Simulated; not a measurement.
Harmonic frequencies (cm⁻¹) at PBE0-D4/def2-TZVP from the program: 38, 72, 80, 120, 181, 226, 251, 293, 310, 400, 456, 472, 534, 583, 586, 703, 809, 871, 950, 1092, 1127, 1142, 1167, 1192, 1197, 1222, 1295, 1322, 1352, 1372, 1387, 1408, 1448, 3085, 3097, 3113.

Each molecule was computed in one conformer, which needn't be the lowest.

Which molecule is it?
A. `FC(F)CC(F)(F)C(F)(F)F`
B. `FC(F)[C@H](F)[C@@H](F)C(F)(F)F`
C. `FC(F)C(F)(F)CC(F)(F)F`
D. `FCC(F)(C(F)F)C(F)(F)F`

B.

Wall-clock times of runs on species here: PBE0-D4/def2-TZVP vibrational analysis (4 runs), 82 s to 3.4 min each. They ran on one NVIDIA H100 GPU, with 4 to 5 threads of AMD EPYC 7R13. Shared hosts and GPUs; development build.
